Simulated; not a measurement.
**Correcting a cheap level on molecular compounds of Al**

The atomisation energy (no zero-point term) in kJ/mol of 7 molecular compounds of Al: x at HF/def2-TZVPP, y at CCSD(T)/CBS estimate. Shapes, held fixed at every level: PBE0-D4/def2-TZVP. Flexible molecules stand in one conformer, not always the lowest. Programs: an electronic-structure code.

| molecule | x (kJ/mol) | y (kJ/mol) |
| --- | --- | --- |
| Al(SH)ClF | 1293 | 1745 |
| Al(NH2)Cl2 | 1473 | 2044 |
| CH5AlS (SMILES C[S][AlH2]) | 1893 | ? |
| C2H8AlN (SMILES C[N](C)[AlH2]) | 3057 | 4162 |
| C3H9Al (SMILES C[CH2][AlH][CH3]) | 3569 | 4662 |
| C3H9AlS (SMILES C[CH](C)[AlH][SH]) | 3795 | 5029 |
| C3H9AlOS (SMILES C[CH2][Al]([SH])[O]C) | 4169 | 5614 |

Q: Fit y = c + s·x to the known rows and predict y for CH5AlS.

A: 
1. Means of the 6 rows: x = 2892.67, y = 3876.0.
2. Σ(Δx)² = 7502051, Σ(Δx·Δy) = 9846974, so the slope is 9846974/7502051 = 1.3126.
3. Intercept: 3876.0 − (1.3126) × 2892.67 = 79.1. The largest residual of the fit is 102.
4. CH5AlS: 79.1 + 1.3126 × 1893 = 2564 kJ/mol.

CCSD(T)/CBS estimate gives 2526 kJ/mol, so the prediction is off by +38 kJ/mol, within the largest residual. Uncorrected, HF/def2-TZVPP misses CH5AlS by -633 kJ/mol, and the other rows by 983 on average. The line removes about 95 % of this miss. Hartree–Fock lacks correlation, which doesn't scale simply with the atomisation energy. Left out in turn, the other rows are missed by 80 kJ/mol on average. The CBS estimate extrapolates MP2 from def2-TZVPP and def2-QZVPP and adds CCSD(T) − MP2 in the triple-zeta set, cores frozen.

Time and hardware: 14 timed runs behind this (inputs of 5 to 15 atoms) needed 3.2 s to 15 min of wall time each (median 15 s), on 2 to 4 threads of various AMD EPYC, Arm Neoverse and Intel Xeon processors (where recorded), plus one NVIDIA H100 GPU for 5 of the runs. Some hosts and some GPUs were shared, and the program was a development build.
